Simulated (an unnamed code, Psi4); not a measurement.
Here is a job for the unnamed code.
Unnamed-code input:
```yaml
crystal:
  periodic: [false, false, false]
  atoms:
    - {symbol: Be, position_ang: [-0.00000000, -0.00000000, -0.27954677]}
    - {symbol: H, position_ang: [0.00000000, 0.00000000, 1.11818707]}
basis:
  gaussian:
    orbitals: def2-SVP
hamiltonian:
  xc: {name: wB97X}
total_charge: 1
accuracy: high
```

Task: Give the equivalent Psi4 input.

Result: This is not unique; one that fits is 
```
memory 2 GB

molecule {
1 1
Be   -0.00000000   -0.00000000   -0.27954677
H     0.00000000    0.00000000    1.11818707
}

set {
  basis def2-svp
  scf_type pk
  puream true
  d_convergence 1e-8
  dft_radial_points 99
  dft_spherical_points 590
}

energy('wb97x')
print_variables()
```

Both were run: the unnamed code gave -14.933646 Eh and Psi4 -14.933646 Eh, 0.001 mEh apart.
